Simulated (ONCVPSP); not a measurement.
Scattering properties, ONCV potential for polonium

| Property | Result |
| --- | --- |
| Element | Po |
| Generator | ONCVPSP 4.0.1 |
| Type | optimised norm-conserving Vanderbilt (ONCV) |
| Functional | PBEsol |
| Relativity | scalar-relativistic |
| Frozen core | [Xe] 4f14 |
| Valence charge | 16 |
| Reference configuration | 5d10 6s1 6p5 |
| Partial waves | 6s: rc 1.45 bohr, ncon 3, nbas 7, qcut 3.6 1/bohr, 2 projectors, debl 2.5 Ha; 6p: rc 1.85 bohr, ncon 4, nbas 8, qcut 4.7 1/bohr, 3 projectors, debl 0.7 Ha; 5d: rc 1.05 bohr, ncon 4, nbas 8, qcut 10.2 1/bohr, local |
| Local potential | the d channel |
| Core correction | Teter function, parameters optimised by the program |

The phase is arctan(r·R′/R) of the radial function R(r), unwrapped; energies in Ha, scanned from -3 to 5 Ha. A pole is an energy at which the radial function vanishes at the test radius. The pseudo phase is shifted by a multiple of π to meet the all-electron one at the reference energy, and phase errors are pseudo minus all-electron; the curves can meet again beyond the range given. Levels narrower than the energy grid can be missing from the lists of poles.

| channel | radius (bohr) | reference energy (Ha) | poles, all-electron | poles, pseudo | unbroken range about the reference energy with phases within 0.05 rad | phase error 1 Ha above the reference energy (rad) |
| --- | --- | --- | --- | --- | --- | --- |
| s | 1.47 | -0.66 | none | none | above -2.8 | +0.001 |
| p | 1.88 | -0.23 | 3.44 | 3.44 | the whole range | +0.000 |
| d | 1.07 | -1.28 | none | 4.94 | the whole range | -0.001 |

Note: ghosts flagged at negative energy: s at -98.7 eV, p at -401.0 eV, p at -108.9 eV; GHOST(+) flagged for s at 415.2 eV. A true bound ghost makes a file unfit for plane-wave use.

Phases in the d channel:

```tsv
E (Ha)	all-electron	pseudo
-2.98	-0.067	-0.077
-2.54	-0.339	-0.345
-2.10	-0.585	-0.587
-1.66	-0.785	-0.785
-1.22	-0.940	-0.940
-0.78	-1.060	-1.060
-0.34	-1.152	-1.153
0.10	-1.224	-1.226
0.54	-1.282	-1.285
0.98	-1.330	-1.334
1.42	-1.370	-1.375
1.86	-1.404	-1.410
2.30	-1.434	-1.440
2.74	-1.460	-1.467
3.18	-1.483	-1.491
3.62	-1.504	-1.513
4.06	-1.522	-1.534
4.50	-1.540	-1.553
4.94	-1.557	-1.571
```

The phases are scanned on a grid, which can step over a narrow ghost, so a range of agreement may be shorter than given.

Cost: the ONCVPSP run behind this needed 9 s on one thread (processor not recorded).
